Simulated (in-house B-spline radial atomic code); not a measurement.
Atomic self-consistent-field run: Mc6+. Method: scalar-relativistic (X2C) HSE06, spin-polarised, spherical fractional occupations, Fermi nucleus of rms radius 6.10357 fm. Calculated with a B-spline radial code for spherical atoms.

Command:
```bash
python run_scf.py task.json out
```
Settings (nuclear radius in fm, mass in u):
```
Z                115
configuration    [Rn] 5f14 6d7 7s2
hamiltonian      x2c
method           hse06
spin_polarised   True
nucleus          fermi
rms_radius       6.10357
atomic_mass      290.19624
speed_of_light   137.035999084
```

Output (hartree, bohr):
```
 radial grid: 71 intervals, B-splines of order 8, outer radius 36.5672 bohr

 iter        energy (Eh)    residual
    1      -50539.269824    3.63e+00
    2      -50554.378845    3.92e-01
    3      -50556.957730    1.53e-01
    4      -50557.139313    6.20e-02
    5      -50557.159713    1.65e-02
    6      -50557.162234    1.45e-03
    7      -50557.162266    6.25e-04
    8      -50557.162274    1.39e-05
    9      -50557.162274    1.09e-06

 total energy                    -50557.16227
 kinetic                           74478.7622
 electron-nucleus                -141928.1626
 Hartree                           17648.2703
 exact exchange                     -183.2485
 exchange-correlation               -572.7837

 orbital      occ     eigenvalue          <r>       <r^2>       <1/r>       r_max
 1s up      1.000     -7565.3464   0.00822937 0.000104613     255.146    0.003722
 1s down    1.000     -7565.3466   0.00822937 0.000104613     255.146    0.003722
 2s up      1.000     -1563.9409    0.0377854   0.0017727     64.5352     0.03217
 2s down    1.000     -1563.9325    0.0377853  0.00177269     64.5355     0.03217
 2p up      3.000     -1174.5750    0.0388002  0.00187686     34.2987     0.02935
 2p down    3.000     -1174.5662       0.0388  0.00187685     34.2989     0.02935
 3s up      1.000      -425.3181     0.101545   0.0119954     21.2615     0.09475
 3s down    1.000      -425.3146     0.101545   0.0119953     21.2614     0.09475
 3p up      3.000      -321.4696     0.111074   0.0144717     13.4785      0.1029
 3p down    3.000      -321.4660     0.111073   0.0144715     13.4785      0.1029
 3d up      5.000      -253.1895     0.104641   0.0127985     11.4524     0.08642
 3d down    5.000      -253.1823     0.104642   0.0127987     11.4523     0.08642
 4s up      1.000      -125.8923     0.218253   0.0540429     8.65486      0.2107
 4s down    1.000      -125.8842     0.218257   0.0540444     8.65446      0.2107
 4p up      3.000       -92.0898     0.244936   0.0683702      6.0818      0.2357
 4p down    3.000       -92.0829     0.244935   0.0683688     6.08163      0.2357
 4d up      5.000       -66.4908     0.255998   0.0754021     5.22696      0.2411
 4d down    5.000       -66.4815     0.256001    0.075403     5.22677      0.2411
 5s up      1.000       -35.9460     0.430685    0.207712     3.87159       0.419
 5s down    1.000       -35.9266     0.430726    0.207759     3.87144       0.419
 5p up      3.000       -24.5467     0.496433    0.276729     2.88005      0.4787
 5p down    3.000       -24.5293     0.496537    0.276828      2.8791      0.4787
 4f up      7.000       -44.6510     0.242663   0.0677624     4.81554      0.2026
 4f down    7.000       -44.6443     0.242654   0.0677562     4.81567      0.2026
 5d up      5.000       -15.1900     0.562873     0.35863     2.40257        0.53
 5d down    5.000       -15.1724     0.562843    0.358497     2.40198      0.5302
 6s up      1.000        -9.4104     0.864509    0.831666     1.70942      0.8213
 6s down    1.000        -9.3489     0.860514    0.824026     1.72108      0.8193
 6p up      3.000        -6.1287      1.05447     1.23877     1.26956       0.984
 6p down    3.000        -6.0136      1.04972      1.2286     1.27874      0.9798
 5f up      7.000        -7.0391     0.655426    0.496288     1.97337      0.5777
 5f down    7.000        -7.0177     0.653303    0.492577     1.97827      0.5776
 6d up      5.000        -3.4669      1.35076     2.04458     0.95572       1.219
 6d down    2.000        -3.2953      1.36259     2.08481    0.948433       1.221
 7s up      1.000        -3.0498      1.78652      3.5324     0.75865       1.691
 7s down    1.000        -2.9798      1.80638      3.6079    0.744625       1.701
```


Caution: exact exchange at fractional occupations of open shells leaves self-interaction of up to several eV.

One-electron X2C: radii and densities carry no picture-change correction, so inner-shell <1/r> comes out high (for 1s by about 2 % at Z = 33, 5 % at 54, 10 % at 75, 30 % at 118) and <r> low.

The calculation behind this took 1.4 s of wall time on one thread (processor not recorded).
